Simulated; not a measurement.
Reactions of CH₇NOSi₂ (`OC1[SiH2]N[SiH2]1`).

Gas-phase electronic energies from the program, PBE0-D4/def2-TZVP geometries. CBS: MP2 limit from def2 TZ/QZ plus the TZ coupled-cluster correction, frozen cores. This one scheme is used for every species, atoms too. For atomizations the MP2-based limit and the directly extrapolated one differ by several kJ/mol either way, and by 10 to 25 for some Ge, Se and Sn compounds, so smaller differences from it don't rank the levels. No spin–orbit coupling; open shells (•) take unrestricted orbitals. Spin–orbit coupling would lower the free atoms: a little for C, O, Si. Each species was taken in one conformer, which may not be the lowest.

(1) Order these by ΔE at CCSD(T)/CBS, lowest first. (Estimate.)
A. `OC1[SiH2]N[SiH2]1` → `N[C@H]1O[Si@@H]1[SiH3]`
B. `OC1[SiH2]N[SiH2]1` → C• + 7 H• + N• + O• + 2 Si•
C. `OC1[SiH2]N[SiH2]1` → `N=C([SiH3])O[SiH3]`
D. `OC1[SiH2]N[SiH2]1` → `N[Si]1(O)C[SiH2]1`
E. `OC1[SiH2]N[SiH2]1` → `[SiH3]N[SiH]1CO1`
F. `OC1[SiH2]N[SiH2]1` → `N=C(O)[SiH2][SiH3]`
G. `OC1[SiH2]N[SiH2]1` + H₂ → `C1[SiH2]N[SiH2]1` + H₂O
H. `OC1[SiH2]N[SiH2]1` → `C=N[SiH2][SiH2]O`

Largest T1 diagnostic: 0.015, for `N[C@H]1O[Si@@H]1[SiH3]`.

## Answers

(1) G (-155.3 kJ/mol), D (-66.9 kJ/mol), E (-31.6 kJ/mol), H (-4.6 kJ/mol), C (+39.3 kJ/mol), F (+118.1 kJ/mol), A (+135.3 kJ/mol), B (+4203.0 kJ/mol).

Wall-clock times of runs on species here (2 to 12 atoms): PBE0-D4/def2-TZVP relaxation (10 runs), 0.15 to 87 s each; PBE0-D4/def2-TZVP vibrational analysis (6 runs), 0.15 s to 3.6 min each. They ran on 2 to 4 threads of various Arm Neoverse and Intel Xeon processors (where recorded). Some hosts were shared, and the program was a development build.
